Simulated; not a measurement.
The numbers below are computed, except where a source is named.
Q: Neutral moscovium, [Rn] 5f14 6d10 7s2 7p3. Level of theory: non-relativistic Kohn-Sham, exchange-only B88, spin-polarised, spherical densities, point nucleus (a radial shooting solver on a logarithmic mesh with Libxc functionals). Every spin shell is full or empty, so the densities are truly spherical. Functionals are evaluated on that one density, not self-consistently. Rank these exchange functionals by their error against the exact value of the orbitals, and give that value: LDA, PBEsol, revPBE, AM05, B86b, G96, EV93, TPSS, revTPSS, SCAN, r2SCAN, MS2.

A: Exact: -620.405 hartree. From best to worst, with 100 (|E| - |E exact|)/|E exact| (equal figures are ties): B86b -0.07, SCAN -0.08, r2SCAN -0.29, revPBE -0.30, G96 +0.44, TPSS -0.54, EV93 -0.63, MS2 -0.72, revTPSS -0.90, PBEsol -1.58, AM05 -3.12, LDA -3.26.

Run time: the run behind this took 0.34 s of wall time on one thread (processor not recorded).
